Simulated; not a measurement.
All-electron atom: Es in [Rn] 5f8.5 7s2 7p2.5 (fractional occupations, a model configuration). Calculated with a radial shooting solver on a logarithmic mesh with Libxc functionals: scalar-relativistic Kohn-Sham, PBEsol, spin-unpolarised, spherical densities, finite nucleus; Fermi nuclear charge, rms radius 5.85 fm (estimated from 0.836 A^(1/3) + 0.57 fm).

Unscreened Slater integrals over Kohn-Sham orbitals (cm^-1).

\begin{tabular}{lr}
integral & value \\ \hline
F0(7p,7p) & 45257 \\
F2(7p,7p) & 24687 \\
F0(7p,7s) & 51517 \\
G1(7p,7s) & 27714 \\
F0(7p,5f) & 58719 \\
F2(7p,5f) & 8763.6 \\
G2(7p,5f) & 2100.1 \\
G4(7p,5f) & 1892.2 \\
F0(7p,6p) & 57229 \\
F2(7p,6p) & 13153 \\
G0(7p,6p) & 2129.8 \\
G2(7p,6p) & 2965.2 \\
F0(7s,7s) & 63231 \\
F0(7s,5f) & 80189 \\
G3(7s,5f) & 4221.1 \\
F0(7s,6p) & 77030 \\
G1(7s,6p) & 7970.0 \\
F0(5f,5f) & 190830 \\
F2(5f,5f) & 95618 \\
F4(5f,5f) & 62762 \\
F6(5f,5f) & 46207 \\
F0(5f,6p) & 147440 \\
F2(5f,6p) & 64039 \\
G2(5f,6p) & 39187 \\
G4(5f,6p) & 29512 \\
F0(6p,6p) & 129060 \\
F2(6p,6p) & 70767 \\
\end{tabular}

Derived for the open shells (J is the average intra-shell exchange parameter used in DFT+U). 5f: F4/F2 = 0.656, F6/F2 = 0.483, J = (286 F2 + 195 F4 + 250 F6)/6435 = 7947 cm^-1. 7p: J = F2/5 = 4937 cm^-1.

Run time: the calculation behind this took 0.19 s of wall time on one thread (processor not recorded).
